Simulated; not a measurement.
Correlation energies from several functionals, in hartree. Species: Tl2+ [Xe] 4f14 5d10 6s1; Bh [Rn] 5f14 6d5 7s2; Co4+ [Ar] 3d5; Sr [Kr] 5s2. All-electron calculation, non-relativistic Kohn-Sham, PBE, spin-polarised, spherical densities, point nucleus. Program: a radial shooting solver on a logarithmic mesh with Libxc functionals. Every spin shell is full or empty, so the densities are truly spherical. Functionals are evaluated on that one density, not self-consistently.

| functional | Tl2+ | Bh | Co4+ | Sr |
|---|---|---|---|---|
| PW92 | -8.3462 | -11.543 | -2.0648 | -3.4411 |
| VWN5 | -8.3804 | -11.588 | -2.0752 | -3.4562 |
| PZ | -8.3526 | -11.554 | -2.0524 | -3.4395 |
| Wigner | -4.2791 | -5.7123 | -1.1432 | -1.9973 |
| LYP | -4.3363 | -5.9078 | -1.0681 | -1.8350 |
| P86 | -5.5163 | -7.8097 | -1.1840 | -2.1122 |
| OP (B88) | -4.2585 | -5.8187 | -1.0374 | -1.7662 |
| SCAN | -4.9392 | -7.0509 | -1.0330 | -1.8560 |
| r2SCAN | -4.9532 | -7.0528 | -1.0409 | -1.8716 |
| B95 | -6.1055 | -8.7275 | -1.2570 | -2.2314 |

Timing: 4 timed runs behind this took 0.21 to 0.52 s of wall time each, on one thread (processor not recorded).
